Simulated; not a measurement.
Bk2.5+, configuration [Rn] 5f7.5 7p1 (fractional occupations, a model configuration).

Method: scalar-relativistic Kohn-Sham, r2SCAN, spin-unpolarised, spherical densities, finite nucleus; meta-GGA in the generalised Kohn-Sham scheme; Fermi nuclear charge, rms radius 5.82 fm (estimated from 0.836 A^(1/3) + 0.57 fm); computed with a radial shooting solver on a logarithmic mesh with Libxc functionals.

Energy parts (eV):
part                       energy
total                  -872133.56
kinetic                1048946.59
electron-nucleus      -2226342.85
Hartree                 319383.81
exchange-correlation    -14121.11

Orbitals (lengths in bohr, moments of r in powers of bohr; r(max) is where P^2 peaks):
orbital	occ.	eigenvalue (eV)	r(max)	<r>
1s	2	-132232.1	0.007358	0.01260
2s	2	-25302.23	0.04442	0.05283
2p	6	-20618.74	0.03857	0.04999
3s	2	-6534.829	0.1261	0.1364
3p	6	-5246.773	0.1302	0.1419
3d	10	-4214.675	0.1069	0.1295
4s	2	-1746.863	0.2802	0.2937
4p	6	-1325.716	0.3018	0.3184
4d	10	-930.7817	0.3045	0.3296
4f	14	-524.5201	0.2624	0.3215
5s	2	-420.5704	0.5755	0.6028
5p	6	-287.5112	0.6409	0.6798
5d	10	-154.0077	0.7161	0.7870
5f	7.5	-31.9943	0.8838	1.137
6s	2	-83.5372	1.207	1.311
6p	6	-50.8088	1.441	1.601
7p	1	-15.2091	3.655	3.953

The highest occupied level is 7p at -15.209 eV. The density falls to 0.001 e/bohr^3 at r = 4.60 bohr. Summed over all electrons, <r^2> = 65.12 bohr^2, which gives a Langevin (diamagnetic) susceptibility term of -51.6 x 10^-6 cm^3/mol.

The run behind this took 0.17 s of wall time on one thread (processor not recorded).
